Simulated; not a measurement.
Ionisation ladder of uranium, from U to U21+. Each ion is in the ground configuration listed by NIST, and IE = E(next ion) - E(this ion). Method: Dirac Kohn-Sham, relativistic LDA (MacDonald-Vosko exchange, VWN5 correlation), spin-unpolarised, spherical densities, finite nucleus; open shells fill j = l - 1/2 first; Fermi nuclear charge, rms radius 5.8571 fm; computed with a radial shooting solver on a logarithmic mesh with Libxc functionals.

species,configuration,E (hartree),"IE, Delta-SCF (eV)",<r> HOMO (bohr),"IE, NIST (eV)",kind,error (eV)
U,[Rn] 5f3 6d1 7s2,-27983.4978,5.874,3.17,6.194,exp.,-0.320
U+,[Rn] 5f3 7s2,-27983.2820,12.010,3.68,11.6,exp.,+0.410
U2+,[Rn] 5f4,-27982.8406,19.847,1.52,19.8,exp.,+0.047
U3+,[Rn] 5f3,-27982.1112,33.205,1.40,37,exp.,-3.495
U4+,[Rn] 5f2,-27980.8910,48.063,1.31,46,theory,+2.063
U5+,[Rn] 5f1,-27979.1247,64.151,1.25,62,semi-emp.,+2.151
U6+,[Rn],-27976.7671,89.682,1.68,89,theory,+0.682
U7+,[Hg] 6p5,-27973.4714,103.10,1.65,101,theory,+2.1
U8+,[Hg] 6p4,-27969.6827,116.84,1.61,116,theory,+0.8
U9+,[Hg] 6p3,-27965.3891,130.86,1.59,129,theory,+2.0
U10+,[Hg] 6p2,-27960.5800,159.70,1.43,158,theory,+1.7
U11+,[Hg] 6p1,-27954.7111,175.57,1.41,173,theory,+2.6
U12+,[Hg],-27948.2591,214.26,1.31,210,theory,+4.3
U13+,[Xe] 4f14 5d10 6s1,-27940.3852,231.49,1.29,227,theory,+4.5
U14+,[Xe] 4f14 5d10,-27931.8780,323.87,0.853,323,theory,+0.9
U15+,[Xe] 4f14 5d9,-27919.9761,350.03,0.842,348,theory,+2.0
U16+,[Xe] 4f14 5d8,-27907.1129,376.64,0.832,375,theory,+1.6
U17+,[Xe] 4f14 5d7,-27893.2715,403.71,0.823,402,theory,+1.7
U18+,[Xe] 4f14 5d6,-27878.4355,431.20,0.813,431,theory,+0.2
U19+,[Xe] 4f14 5d5,-27862.5891,459.12,0.804,458,theory,+1.1
U20+,[Xe] 4f14 5d4,-27845.7169,498.37,0.778,497,theory,+1.4
U21+,[Xe] 4f14 5d3,-27827.4023,527.68,0.770,525,theory,+2.7

Reference values: NIST Atomic Spectra Database (exp. = measured, semi-emp. = semi-empirical, theory = theoretical value adopted there). Errors are taken from the NIST values before rounding. The ionisation energy per charge of the ion left behind rises most, in proportion, at U14+ ([Xe] 4f14 5d10), from 16.535 to 21.591 eV. Against the entries that are not theoretical the mean signed error is -1.5 % and the largest -9.5 %. Spin polarisation and multiplet splitting are left out, so open shells lie too high by an amount that depends on their filling.

Beside tabulated values, note that spin-unpolarised runs miss the spin-polarisation part of the exchange energy of open shells.

Time and hardware: 23 timed runs behind this took 0.16 to 0.22 s of wall time each (median 0.18 s), on one thread (processor not recorded).
